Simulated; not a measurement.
```yaml
crystal:
  periodic: [false, false, false]
  atoms:
    - {symbol: K, position_ang: [-1.290954, -1.252777, -3.633008]}
    - {symbol: F, position_ang: [-1.295769, -1.280819, -1.118485]}
    - {symbol: K, position_ang: [-2.212072, -1.305289, 1.200524]}
    - {symbol: F, position_ang: [-1.162148, -1.217633, 3.409332]}
    - {symbol: F, position_ang: [-1.160094, 1.189398, -3.568924]}
    - {symbol: K, position_ang: [-1.301014, 1.382077, -1.073362]}
    - {symbol: F, position_ang: [-2.139249, 1.174870, 1.251072]}
    - {symbol: K, position_ang: [-1.276541, 1.277775, 3.534386]}
    - {symbol: F, position_ang: [1.156734, -1.188092, -3.569165]}
    - {symbol: K, position_ang: [1.299194, -1.381025, -1.073736]}
    - {symbol: F, position_ang: [2.141281, -1.175103, 1.249189]}
    - {symbol: K, position_ang: [1.280847, -1.280104, 3.532891]}
    - {symbol: K, position_ang: [1.287742, 1.254242, -3.632937]}
    - {symbol: F, position_ang: [1.293776, 1.281898, -1.118460]}
    - {symbol: K, position_ang: [2.212078, 1.305385, 1.199960]}
    - {symbol: F, position_ang: [1.166179, 1.215198, 3.410722]}
basis:
  gaussian: {orbitals: def2-TZVP}
magnetization: {spin_polarized: true, initial_magnetization: 2}
hamiltonian: {xc: pbe0, dispersion: d4}
scf: {omitted_lower_state_checks: [starts]}
output: {orbitals: {seedname: orbitals}}
```

```sh
$ dft run in.yaml --threads 4 --pin off --events-out ev --progress --plain --max-ram 6963MiB
```

Task: Does this run fit into the memory that it is given?

Result: No. It has 512 basis functions, and the program plans for 12 GiB where 7 GiB are given.

Timing: the PBE0-D4/def2-TZVP single point behind this (16 atoms in its input) lasted 20 s of wall time on 4 threads of Arm Neoverse V1. The host was shared, so the time is rough. The program was a development build.
